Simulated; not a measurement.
Compare A (`CO[SiH](F)Cl`) with its isomer B (`FCO[SiH2]Cl`).

Computed with an electronic-structure code on PBE0-D4/def2-TZVP structures; ΔE is electronic, products minus reactants. CCSD(T)/CBS is the MP2 limit (def2-TZVPP, def2-QZVPP) plus CCSD(T) − MP2 in def2-TZVPP, frozen cores. Functionals use def2-TZVPP. B3LYP here is the variant with VWN-RPA as its local correlation; programs differ in this. Each species was taken in one conformer, which may not be the lowest.

Question: Which isomer does CCSD(T)/CBS put lower? Give the gap. (Best estimate.)

Answer: the program gave: A, by 50.1 kcal/mol.

Question: Give E(B) − E(A) in kcal/mol with PBE0-D4, ωB97M-V, CCSD(T)/def2-SVP, HF/def2-TZVPP, B3LYP, BLYP-D4, r2SCAN-D4. (An estimate is asked.)

Answer: the program gave: PBE0-D4 47.1, ωB97M-V 48.4, CCSD(T)/def2-SVP 43.0, HF/def2-TZVPP 48.7, B3LYP 48.0, BLYP-D4 47.3, r2SCAN-D4 48.6. None reverses the order clearly.

Question: Does the order hold for the free energy at 298.15 K (harmonic terms from PBE0-D4)? (An estimate is asked.)

Answer: the program gave: Yes: G(B) − G(A) = +49.1 kcal/mol, for one conformer each. Modes under 60 cm⁻¹, often nearly free rotors, make the harmonic entropy too high.

Largest T1 diagnostic: 0.011.

From BLYP to BHLYP (50 % exact exchange), in def2-TZVPP and without D4, E(B) − E(A) moves by +2.2 kcal/mol. Leaving LDA and LC-ωPBE aside and taking each functional with its dispersion term where it has one, the values, not all of them listed here, spread over 3.7 kcal/mol, from revPBE-D4 to B97M-V.

Wall-clock times of runs on species here (9 atoms): BLYP-D4/def2-TZVPP single point (2 runs), 0.9 to 1.8 s each; PBE0-D4/def2-TZVPP single point (2 runs), 1.3 to 2.6 s each; wB97M-V/def2-TZVPP single point (2 runs), 4.2 to 9.5 s each; PBE0-D4/def2-TZVP vibrational analysis (2 runs), 58 s to 1.9 min each. They ran on 4 threads of Arm Neoverse V1 or Intel Xeon 6975P-C. The hosts were shared with other jobs. The program was a development build.
